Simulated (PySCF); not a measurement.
Au(NCMe)(vinyl), C₄H₆AuN (singlet state).
Bonds: Au1–N2, Au1–C8, N2–C3, C3–C4, C8–C9. Hydrogens: H5, H6, H7 on C4; H10 on C8; H11, H12 on C9.

Computed by this run: PBE0-D3(BJ)/def2-SVP geometry optimisation, gas phase, def2 core potentials past Kr in PySCF 2.14.0; density fitting, grid level 1; the optimiser is geomeTRIC in internal coordinates, started from a GFN2-xTB structure with every atom displaced at random (about 0.03 Å).

Step 0: E = -9416.7134 eV
```
atom  x, y, z in Å  |  force x, y, z in eV/Å
Au1    -0.0102   -0.2967   -0.8639   -0.196   0.562  -2.139
N2     -0.1012   -0.2183    1.0517   -0.111  -0.292  -1.528
C3     -0.1402   -0.2417    2.1804    1.137   0.186   3.684
C4      0.0234   -0.2620    3.6236   -6.017  -0.762  -0.456
H5     -0.3363   -1.2926    3.9451    0.702   0.977  -0.024
H6     -0.8234    0.4526    4.0115    1.639  -1.045  -0.305
H7      0.9411   -0.0042    4.0059    2.723   0.710   0.781
C8     -0.0106   -0.2260   -2.8772   -1.070  -4.227   3.125
C9      0.2119    0.7775   -3.6276    0.576   1.689  -4.491
H10    -0.3073   -1.1806   -3.3494    0.258   0.150  -0.136
H11     0.4487    1.7403   -3.3027    0.552   1.909   0.820
H12     0.2195    0.6687   -4.7462   -0.194   0.141   0.669
```

Step 1: E = -9417.4428 eV
```
atom  x, y, z in Å  |  force x, y, z in eV/Å
Au1    -0.0344   -0.2712   -0.9444    0.005   0.055  -0.598
N2     -0.0791   -0.2301    1.0923   -0.131  -0.106   0.401
C3     -0.1130   -0.2500    2.2465    0.420   0.097  -0.084
C4     -0.0473   -0.2654    3.6945   -0.708  -0.101  -0.087
H5     -0.3316   -1.2645    4.0548    0.250  -0.095   0.030
H6     -0.8117    0.4147    4.0982    0.121   0.182   0.014
H7      0.9469    0.0232    4.0549    0.070  -0.031  -0.015
C8     -0.0277   -0.2857   -2.9589   -0.040  -0.173   0.449
C9      0.2236    0.7805   -3.7294    0.080   0.166  -0.015
H10    -0.2864   -1.2393   -3.4453   -0.030   0.114  -0.096
H11     0.5169    1.7394   -3.2835   -0.085   0.006  -0.112
H12     0.1594    0.7655   -4.8288    0.048  -0.113   0.115
```

Step 2: E = -9417.4742 eV
```
atom  x, y, z in Å  |  force x, y, z in eV/Å
Au1    -0.0292   -0.2328   -0.9422   -0.006   0.115  -0.076
N2     -0.0564   -0.2254    1.1157   -0.064  -0.081   0.295
C3     -0.0880   -0.2552    2.2699    0.129   0.045  -0.209
C4     -0.0712   -0.2870    3.7169   -0.075  -0.031  -0.024
H5     -0.3344   -1.2931    4.0714    0.081  -0.056   0.003
H6     -0.8134    0.4140    4.1203    0.000   0.110   0.004
H7      0.9309   -0.0127    4.0803   -0.058  -0.031   0.021
C8     -0.0298   -0.2416   -2.9317    0.003   0.161  -0.009
C9      0.2270    0.7868   -3.7569   -0.003  -0.029  -0.028
H10    -0.2924   -1.1946   -3.4129    0.028  -0.017  -0.048
H11     0.4913    1.8033   -3.4356   -0.024  -0.156   0.157
H12     0.1811    0.6556   -4.8444   -0.012  -0.031  -0.086
```

Question: Estimate the geometry and energy of step 3. (The exact step hangs on the optimiser's Hessian estimate; all steps are aligned on step 2, rigid shifts and turns removed.)

Answer: E = -9417.4821 eV, largest force 0.213 eV/Å
```
atom  x, y, z in Å  |  force x, y, z in eV/Å
Au1    -0.0324   -0.2297   -0.9565   -0.022   0.009   0.114
N2     -0.0434   -0.2289    1.1111   -0.026  -0.028   0.054
C3     -0.0695   -0.2545    2.2641    0.012   0.016  -0.064
C4     -0.0773   -0.2825    3.7108    0.058   0.008   0.027
H5     -0.3277   -1.2920    4.0682   -0.010   0.012  -0.013
H6     -0.8142    0.4334    4.1036    0.007  -0.015  -0.022
H7      0.9220   -0.0103    4.0827   -0.033  -0.003   0.030
C8     -0.0418   -0.2517   -2.9394   -0.030  -0.007  -0.211
C9      0.2230    0.7810   -3.7540    0.018   0.052   0.159
H10    -0.2984   -1.2013   -3.4311    0.021  -0.050   0.010
H11     0.4756    1.7727   -3.3617    0.024   0.006  -0.084
H12     0.1994    0.6811   -4.8468   -0.020  -0.002   0.001
```

The energy changes by -0.0078 eV. The first-order estimate −F·Δx gives -0.0220 eV and the mean of the old and new forces, exact on a quadratic surface, -0.0077 eV. The step makes an angle of 67° with the force vector and moves no atom by more than 0.081 Å.

The cost below is that of the whole optimisation. On one thread, Arm Neoverse V1 (aarch64), no GPU, on a shared host, this took 67 s and 0.57 GiB of memory at its peak.
